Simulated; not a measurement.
Species: Fl32+. Configuration: [Hg] 6p2 (not the ground configuration).

Calculated with a radial shooting solver on a logarithmic mesh with Libxc functionals: Dirac Kohn-Sham, PBE, spin-unpolarised, spherical densities, point nucleus; open shells fill j = l - 1/2 first.

Energy parts (hartree):
| part | energy |
|---|---|
| total | -49516.8347 |
| kinetic | 74863.8208 |
| electron-nucleus | -138148.4680 |
| Hartree | 14459.3907 |
| exchange-correlation | -691.5782 |

Orbitals (lengths in bohr, moments of r in powers of bohr; r(max) is where P^2 peaks):
| orbital | occ. | eigenvalue (hartree) | r(max) | <r^4> | <r> | <r^2> |
|---|---|---|---|---|---|---|
| 1s1/2 | 2 | -7494.408 | 0.004909 | 5.372e-08 | 0.009360 | 0.0001293 |
| 2s1/2 | 2 | -1565.686 | 0.03309 | 6.362e-06 | 0.03849 | 0.001835 |
| 2p1/2 | 2 | -1516.914 | 0.02136 | 3.333e-06 | 0.02983 | 0.001182 |
| 2p3/2 | 4 | -1072.081 | 0.03386 | 0.00001083 | 0.04371 | 0.002336 |
| 3s1/2 | 2 | -446.9169 | 0.09590 | 0.0002318 | 0.1026 | 0.01224 |
| 3p1/2 | 2 | -425.7010 | 0.08736 | 0.0001885 | 0.09503 | 0.01073 |
| 3p3/2 | 4 | -317.5541 | 0.1115 | 0.0004388 | 0.1197 | 0.01672 |
| 3d3/2 | 4 | -288.7523 | 0.08412 | 0.0002626 | 0.1019 | 0.01221 |
| 3d5/2 | 6 | -270.8959 | 0.08989 | 0.0003231 | 0.1085 | 0.01370 |
| 4s1/2 | 2 | -153.2134 | 0.2125 | 0.004302 | 0.2198 | 0.05483 |
| 4p1/2 | 2 | -143.3071 | 0.2073 | 0.004165 | 0.2158 | 0.05332 |
| 4p3/2 | 4 | -111.9836 | 0.2509 | 0.008508 | 0.2600 | 0.07688 |
| 4d3/2 | 4 | -97.94618 | 0.2367 | 0.007925 | 0.2508 | 0.07243 |
| 4d5/2 | 6 | -93.00877 | 0.2476 | 0.009343 | 0.2621 | 0.07889 |
| 4f5/2 | 6 | -74.74814 | 0.2011 | 0.007309 | 0.2402 | 0.06636 |
| 4f7/2 | 8 | -73.26823 | 0.2056 | 0.007880 | 0.2454 | 0.06912 |
| 5s1/2 | 2 | -64.20639 | 0.4181 | 0.05564 | 0.4246 | 0.2016 |
| 5p1/2 | 2 | -59.75774 | 0.4216 | 0.05963 | 0.4299 | 0.2076 |
| 5p3/2 | 4 | -49.85649 | 0.4963 | 0.1097 | 0.5029 | 0.2831 |
| 5d3/2 | 4 | -43.61351 | 0.5052 | 0.1267 | 0.5167 | 0.3010 |
| 5d5/2 | 6 | -42.10031 | 0.5239 | 0.1447 | 0.5349 | 0.3221 |
| 5f5/2 | 0 | -34.43603 | 0.5334 | 0.1799 | 0.5569 | 0.3523 |
| 5f7/2 | 0 | -34.02598 | 0.5416 | 0.1896 | 0.5648 | 0.3622 |
| 6s1/2 | 2 | -33.90857 | 0.7516 | 0.4958 | 0.7420 | 0.6114 |
| 6p1/2 | 2 | -31.87050 | 0.7708 | 0.5554 | 0.7616 | 0.6455 |
| 6p3/2 | 0 | -28.02275 | 0.8821 | 0.9080 | 0.8631 | 0.8282 |
| 6d3/2 | 0 | -25.10004 | 0.9263 | 1.122 | 0.9058 | 0.9163 |
| 6d5/2 | 0 | -24.48572 | 0.9530 | 1.241 | 0.9294 | 0.9645 |
| 7s1/2 | 0 | -21.18680 | 1.221 | 2.901 | 1.160 | 1.493 |

The highest occupied level is 6p1/2 at -867.24 eV. The configuration is held as typed, so some empty levels lie below it. Summed over all electrons, <r^2> = 10.10 bohr^2, which gives a Langevin (diamagnetic) susceptibility term of -8 x 10^-6 cm^3/mol.

The run behind this needed 0.22 s of wall time on one thread (processor not recorded).
